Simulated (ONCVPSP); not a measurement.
# PBEsol ONCV dataset for cobalt (Co), scalar-relativistic all-electron reference.

| Item | Value |
| --- | --- |
| Element | Co |
| Generator | ONCVPSP 4.0.1 |
| Type | optimised norm-conserving Vanderbilt (ONCV) |
| Functional | PBEsol |
| Relativity | scalar-relativistic |
| Frozen core | [Ar] |
| Valence charge | 9 |
| Reference configuration | 3d7 4s2 |
| Partial waves | 4s: rc 1.70 bohr, ncon 4, nbas 9, qcut 4.4 1/bohr, 1 projector; p scattering state at 0.08 Ha: rc 1.90 bohr, ncon 4, nbas 8, qcut 4.6 1/bohr, 2 projectors, debl 1.4 Ha; 3d: rc 0.95 bohr, ncon 3, nbas 8, qcut 19.7 1/bohr, 2 projectors, debl 2.6 Ha |
| Local potential | polynomial inside 0.70 bohr (lpopt 5, dvloc0 6 Ha) |
| Core correction | none |

All-electron outer shells of the reference configuration (PBEsol, scalar-relativistic, ld1.x):

| shell | level (eV) | outermost node (bohr) | outermost maximum (bohr) |
| --- | --- | --- | --- |
| 3p | -65.51 | 0.28 | 0.68 |
| 3d | -8.23 | – | 0.66 |
| 4s | -5.49 | 0.96 | 2.32 |

Question: Does this generation succeed?

Answer: No. ONCVPSP 4.0.1 stopped with "optimize: ERROR ps0norm > uunorm, code will stop": the continuity conditions at rc already need more norm inside rc than the all-electron wave has, so norm conservation cannot be met. It happened in the s channel.

The ONCVPSP run behind this lasted 0.94 s of wall time on one thread (processor not recorded).
